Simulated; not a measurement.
C$_{2}$H$_{8}$AsGa, triplet, geometry from GFN2-xTB (such geometries of metal compounds can be far from the true shape) (a higher spin typed on purpose: for a closed-shell molecule this is an excited state); CAM-B3LYP/STO-3G.

Starting point, a job that works:

Here is a job for the program.
Input:
```yaml
crystal:
  periodic: [false, false, false]
  atoms:
    - {symbol: Ga, position_ang: [0.04607044, -1.27816835, -0.09954551]}
    - {symbol: C, position_ang: [2.09020801, -0.85300162, -0.67472776]}
    - {symbol: H, position_ang: [2.67853899, -1.77260718, -0.69303153]}
    - {symbol: H, position_ang: [2.52205301, -0.17678481, 0.06648283]}
    - {symbol: H, position_ang: [2.14779882, -0.38424156, -1.65909832]}
    - {symbol: C, position_ang: [-0.44241958, -1.15311323, 2.00659753]}
    - {symbol: H, position_ang: [-0.32130904, -2.12808353, 2.48294604]}
    - {symbol: H, position_ang: [-1.46712377, -0.81260308, 2.16806657]}
    - {symbol: H, position_ang: [0.24494264, -0.44661810, 2.47728876]}
    - {symbol: As, position_ang: [-0.44759291, 1.65780884, -0.23721794]}
    - {symbol: H, position_ang: [-1.89646500, 1.25104063, -0.19566326]}
    - {symbol: H, position_ang: [-0.45278401, 1.42211411, -1.72410683]}
basis:
  gaussian:
    orbitals: STO-3G
hamiltonian:
  xc: cam_b3lyp
magnetization: {spin_polarized: true, initial_magnetization: 2}
```

It converges to -4192.88698 Eh.

Edit:
```diff
-    - {symbol: H, position_ang: [-0.32130904, -2.12808353, 2.48294604]}
+    - {symbol: H, position_ang: [-0.40608642, -1.44560432, 2.14950208]}
```

Problem. What does the program do after this edit?

Solution. Two atoms were placed far too close. The run ends without an error, but with the wrong result: -4189.88554 Eh against -4192.88698 Eh for the correct input (3.00 Eh). Signs: <S^2> 2.02 in place of 2.01.

Edit:
```diff
   xc: cam_b3lyp
-magnetization: {spin_polarized: true, initial_magnetization: 2}
```

Problem. What does the program do after this edit?

Solution. The magnetization block was left out for an open shell. The run ends without an error, but with the wrong result: -4192.84792 Eh against -4192.88698 Eh for the correct input (24.51 kcal/mol). Signs: <S^2> 0.00 in place of 2.01.

Edit:
```diff
 magnetization: {spin_polarized: true, initial_magnetization: 2}
+scf: {max_iter: 200}
```

Problem. What happens when this is run?

Solution. A plane-wave key was typed in a Gaussian-basis run. The program stops before any SCF cycle: `Error: invalid value for 'basis.gaussian': such a run doesn't read scf.max_iter; remove what it names`.

Edit:
```diff
 magnetization: {spin_polarized: true, initial_magnetization: 2}
+total_charge: 0.5
```

Problem. What does the program do after this edit?

Solution. The charge isn't a whole number. The program stops before any SCF cycle: `Error: invalid value for 'total_charge': a molecule in open space takes a whole number`.
